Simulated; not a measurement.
Reactions of C4H2F8 (`FC(F)C(F)(C(F)F)C(F)(F)F`).

Gas-phase electronic energies from the program, PBE0-D4/def2-TZVP geometries. CBS: MP2 limit from def2 TZ/QZ plus the TZ coupled-cluster correction, frozen cores. This one scheme is used for every species. One conformer a species, not always the lowest.

(1) Order these by ΔE at CCSD(T)/CBS, lowest first. (An estimate is asked.)
A. `FC(F)C(F)(C(F)F)C(F)(F)F` + ethanol → `CCOC(F)F` + `FC(F)C(F)C(F)(F)F`
B. `FC(F)C(F)(C(F)F)C(F)(F)F` → `FCC(F)(F)C(F)(F)C(F)(F)F`
C. `FC(F)C(F)(C(F)F)C(F)(F)F` → `F[C]F` + `FC(F)C(F)C(F)(F)F`
D. `FC(F)C(F)(C(F)F)C(F)(F)F` + `CC(O)F` → `CC(F)OC(F)F` + `FC(F)C(F)C(F)(F)F`
E. `FC(F)C(F)(C(F)F)C(F)(F)F` + H₂ → `FCC(F)(C(F)F)C(F)(F)F` + H–F
F. `FC(F)C(F)(C(F)F)C(F)(F)F` + H₂ → `FC(F)C(F)C(F)(F)F` + difluoromethane

Largest T1 diagnostic: 0.017, for `F[C]F`.

Results:

(1) E (-92.6 kJ/mol), F (-64.8 kJ/mol), A (-36.0 kJ/mol), D (-21.9 kJ/mol), B (-0.2 kJ/mol), C (+226.3 kJ/mol).

Wall-clock times of runs on species here: PBE0-D4/def2-TZVP vibrational analysis (12 runs), 0.15 s to 3.9 min each. They ran on 2 to 4 threads of various AMD EPYC, Arm Neoverse and Intel Xeon processors (where recorded), plus one NVIDIA H100 GPU for 4 of the runs. Some shared hosts and GPUs; development build.
